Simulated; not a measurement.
Consider the redistribution: `CO[SiH](Cl)[GeH3]` + `CCBNC` → `CC[BH][GeH3]` + `CN[SiH](Cl)OC`.

Computed with an electronic-structure code on PBE0-D4/def2-TZVP structures; ΔE is electronic, products minus reactants. CBS: MP2 limit from def2 TZ/QZ plus the TZ coupled-cluster correction, frozen cores. Functionals use def2-TZVPP. For Ge outer-core shells are correlated without core-valence functions, which leaves a few kJ/mol of doubt a bond. Scalar relativity is left out up to krypton. One conformer a species, not always the lowest.

`CO[SiH](Cl)[GeH3]`:

Cartesian coordinates in Å:
```
C 1.537 -0.570 1.267
O 0.295 0.090 1.385
Si -0.361 0.991 0.189
Cl -1.848 2.106 1.051
Ge -1.318 -0.348 -1.532
H 1.477 -1.414 0.571
H 1.811 -0.950 2.251
H 2.324 0.112 0.924
H 0.661 1.932 -0.347
H -0.258 -1.301 -2.117
H -1.845 0.540 -2.670
H -2.475 -1.190 -0.973
```

`CCBNC`:

```xyz
15

C     0.130    0.273   -2.068
C     1.113    0.608   -0.955
B     0.674    0.259    0.515
N    -0.549   -0.335    0.796
C    -1.060   -0.702    2.095
H    -0.819    0.803   -1.938
H     0.514    0.545   -3.054
H    -0.094   -0.798   -2.097
H     1.363    1.677   -0.983
H     2.075    0.111   -1.141
H     1.396    0.500    1.447
H    -1.176   -0.549    0.035
H    -0.325   -0.433    2.854
H    -1.995   -0.180    2.325
H    -1.247   -1.778    2.168
```

`CC[BH][GeH3]`:

Z-matrix (Å, degrees):
```
C
C 1 1.522
H 1 1.093 2 111.3
H 1 1.093 2 112.0 3 120.4
H 1 1.093 2 111.1 3 -119.4
B 2 1.551 1 119.7 3 55.5
H 2 1.107 1 110.4 3 -62.8
H 2 1.099 1 111.4 3 -175.7
Ge 6 2.070 2 123.2 1 -9.2
H 6 1.199 2 117.9 1 172.9
H 9 1.544 6 111.0 2 -55.1
H 9 1.539 6 114.2 2 -176.6
H 9 1.544 6 110.5 2 62.3
```

`CN[SiH](Cl)OC`:

Cartesian coordinates in Å:
```
C 0.017 -2.356 1.134
N -0.527 -1.182 0.486
Si 0.397 0.151 0.021
Cl 1.605 -0.170 -1.638
O -0.657 1.328 -0.357
C -0.372 2.524 -1.048
H 0.926 -2.087 1.678
H -0.688 -2.761 1.866
H 0.281 -3.153 0.430
H -1.407 -1.332 0.019
H 1.349 0.496 1.099
H 0.251 3.190 -0.441
H 0.142 2.325 -1.993
H -1.317 3.026 -1.256
```

| level | ΔE (kJ/mol) |
| --- | --- |
| ωB97X-V | 88.0 |
| CCSD/CBS(def2) | 84.4 |

**Question.** What does CCSD(T)/CBS give? (Best estimate.)

**Answer.** Computed: +87.0 kJ/mol. The listed levels differ from it by 1.0, -2.6 kJ/mol.

Largest T1 diagnostic among the species: 0.012.

The D4 term adds −3.2 kJ/mol with B3LYP and −1.7 kJ/mol with PBE0; it sums over pairs of atoms, weighted by their polarisabilities, and B3LYP, whose exchange is more repulsive, gets the larger term. From PBE to PBE0 (25 % exact exchange), in def2-TZVPP and without D4, ΔE moves by −5.7 kJ/mol.

B3LYP here is the variant with VWN-RPA as its local correlation; programs differ in this.

CCSD(T)/CBS has its own doubt, a few kJ/mol and more with outer-core shells, so smaller differences from it don't rank the levels.

Wall-clock times of runs on species here (12 to 15 atoms): PBE0-D4/def2-TZVPP single point (4 runs), 3 to 13 s each on 2 to 4 threads, plus one NVIDIA H100 GPU for one of the runs; wB97X-V/def2-TZVPP single point (4 runs), 3.4 to 38 s each on 2 to 4 threads, plus one NVIDIA H100 GPU for one of the runs; PBE0-D4/def2-TZVP relaxation (4 runs), 23 to 49 s each on 2 to 4 threads, plus one NVIDIA H100 GPU for 2 of the runs; CCSD(T)/def2-TZVPP single point (4 runs), 6.5 s to 14 min each on 2 to 4 threads, plus one NVIDIA H100 GPU for 2 of the runs. They ran on AMD EPYC 7R13 or Arm Neoverse V1 (where recorded). Some hosts and some GPUs were shared, so the times are rough. The program was a development build.
